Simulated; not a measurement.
Input (wB97M-V/def2-TZVPD):

Input:
```yaml
crystal:
  periodic: [false, false, false]
  atoms:
    - {symbol: Sr, position_ang: [0.18626027, -0.31630097, 0.11351357]}
    - {symbol: Cl, position_ang: [1.54378434, 0.76688219, -1.84975441]}
    - {symbol: Cl, position_ang: [-1.96013083, -0.05985650, 1.59601820]}
basis:
  gaussian:
    orbitals: def2-TZVPD
hamiltonian:
  xc: {name: wB97M-V}
total_charge: 1
magnetization: {spin_polarized: true, initial_magnetization: 1}
```

Output:

```
WARN dft: RAYON_NUM_THREADS=1 ignored (pool sized by the plan → 1); use --threads N
Functional definition: wB97M-V
integrals: 0.08 GiB planned
873 factors; their error is unknown
integrals: 0.11 GiB planned
221 factors; integrals over basis functions are off by at most 4.1e-5 eV
mean field: 0.95 GiB planned
mean field evaluation 1: about -25870.3383 eV, gradient 2.3e1 eV
mean field evaluation 2: about -25872.3457 eV, gradient 1.7e1 eV
mean field evaluation 4: about -25873.2578 eV, gradient 4.2e-1 eV
mean field evaluation 8: about -25873.2675 eV, gradient 1.3e-1 eV
mean field evaluation 16: about -25873.3140 eV, gradient 3.6e-2 eV
mean field evaluation 32: about -25873.3142 eV, gradient 9.1e-6 eV
mean field -25873.31418822 eV, -950.8267588549 hartree, gradient 5.5e-6 eV, S^2 0.760555; 3 other end points of the search recorded, 0 dependent functions left out
reference -25873.31428061 eV, -950.8267622501 hartree; 22, 21 occupied and 103, 104 virtual orbitals, 873 factors
Total energy: -25873.31428061 eV, -950.8267622501 hartree
```
